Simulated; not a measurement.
The first iterations of a band of C$_{2}$H$_{4}$NSi (8 atoms, charge 1, multiplicity 1).

The calculation used RKS PBE0/cc-pVDZ.

```yaml
movable_images: 5
climbing_image: yes
spring: 5.0 eV/Å²
optimiser: quadratic models (default)
start_path: IDPP
force_threshold: 0.03 eV/Å
iteration_limit: 60
end_points: relaxed
```

Initial state:

```xyz
8
Properties=species:S:1:pos:R:3
C 2.125 -1.131 -1.597
C 1.429 -0.518 -0.628
N 0.736 0.048 0.256
Si -1.183 0.265 0.219
H 1.262 0.425 1.066
H -1.525 -0.394 -1.063
H -1.556 -0.441 1.472
H -1.287 1.747 0.275
```

Final state:

```xyz
8
Properties=species:S:1:pos:R:3
C 2.652 0.752 -0.863
C 1.594 0.069 -0.400
N 0.574 -0.528 0.031
Si -1.190 0.234 0.206
H 0.718 -1.515 0.313
H -1.971 -0.692 -0.656
H -1.410 0.070 1.668
H -0.966 1.609 -0.298
```

| iteration | highest image above the first end (eV) | largest band force component (eV/Å) |
| --- | --- | --- |
| 1 | 0.083 | 0.745 |
| 2 | 0.062 | 0.433 |
| 3 | 0.148 | 1.329 |

Does the band converge within its limit, and where does its top end?

The run converged. It ended after 10 iterations with the highest image 0.037 eV above the first end. A vibrational analysis at the climbing image gives one clearly imaginary mode, 103i cm⁻¹: a first-order saddle point. Limits of this set-up: the dipole of an ion depends on the origin.

Run time: 2.4 min on 1 thread of Arm Neoverse V2, on a shared host, peak memory 0.15 GiB.
